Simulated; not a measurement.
Reactions of `O[Si](O)(O)O[SiH2]F`.

Isolated molecules relaxed with PBE0-D4/def2-TZVP; ΔE leaves out vibrations. CBS: MP2 limit from def2 TZ/QZ plus the TZ coupled-cluster correction, frozen cores. This one scheme is used for every species. No spin–orbit coupling; open shells (•) take unrestricted orbitals. For Se outer-core shells are correlated without core-valence functions, which leaves a few kJ/mol of doubt a bond. Scalar relativity is left out up to krypton. One conformer a species, not always the lowest.

Q: Order these by ΔE at CCSD(T)/CBS, lowest first. (Estimate.)
A. `O[Si](O)(O)O[SiH2]F` + `CCO[SiH2]Cl` → `F[SiH2]O[SiH2]Cl` + `CCO[Si](O)(O)O`
B. `O[Si](O)(O)O[SiH2]F` → `[O][Si](O)(O)O`• + `F[SiH2]`•
C. `O[Si](O)(O)O[SiH2]F` + `OC[SeH]` → `F[SiH2]OC[SeH]` + `O[Si](O)(O)O`
D. `O[Si](O)(O)O[SiH2]F` + `BNB` → `BN[SiH2]F` + `BO[Si](O)(O)O`
E. `O[Si](O)(O)O[SiH2]F` + `O[SiH2]O` → `O[SiH2]O[Si](O)(O)O` + `O[SiH2]F`
F. `O[Si](O)(O)O[SiH2]F` + `N=C(N)S` → `N=C(S)N[SiH2]F` + `O[Si](O)(O)O`
G. `O[Si](O)(O)O[SiH2]F` + NH₃ → `N[Si](O)(O)O` + `O[SiH2]F`

A: E (-5.9 kJ/mol), A (+3.5 kJ/mol), C (+16.9 kJ/mol), D (+43.2 kJ/mol), F (+57.3 kJ/mol), G (+65.3 kJ/mol), B (+614.3 kJ/mol).

Largest T1 diagnostic: 0.015, for `[O][Si](O)(O)O`•.

Wall-clock times of runs on species here: PBE0-D4/def2-TZVP vibrational analysis (15 runs), 7.5 s to 5.1 min each. They ran on 2 to 4 threads of various AMD EPYC, Arm Neoverse and Intel Xeon processors (where recorded). Some shared hosts; development build.
